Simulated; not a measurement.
Initial-state core-level shifts of neutral fermium when its valence configuration changes from [Rn] 5f12 7s2. All-electron calculation, scalar-relativistic Kohn-Sham, BLYP, spin-polarised, spherical densities, point nucleus; open shells are filled with parallel spins first (spin-orbit coupling, left out, can overturn this in heavy ions). Program: a radial shooting solver on a logarithmic mesh with Libxc functionals. Shifts are changes of the shell-averaged eigenvalues in eV (positive: less bound).

valence                        2s       2p       3p       4d
5f12.5 7s1.5               +2.799   +2.796   +2.909   +2.903
5f11.5 6d1 7s1.5           -2.621   -2.617   -2.764   -2.746
5f10 6d2 7s2              -11.255  -11.234  -11.922  -11.802
5f12 6d1 7s1               +0.063   +0.063   +0.056   +0.059
5f11 7s2 7p1               -8.363   -8.354   -8.632   -8.594
5f11.5 6d0.5 7s1.5 7p0.5   -3.723   -3.719   -3.857   -3.842
5f10 6d4                   -9.428   -9.406  -10.124  -10.002
5f10 7s2 7p2              -17.293  -17.271  -17.898  -17.777

Cost: 9 timed runs behind this took 0.43 to 0.55 s of wall time each (median 0.46 s), on one thread (processor not recorded).
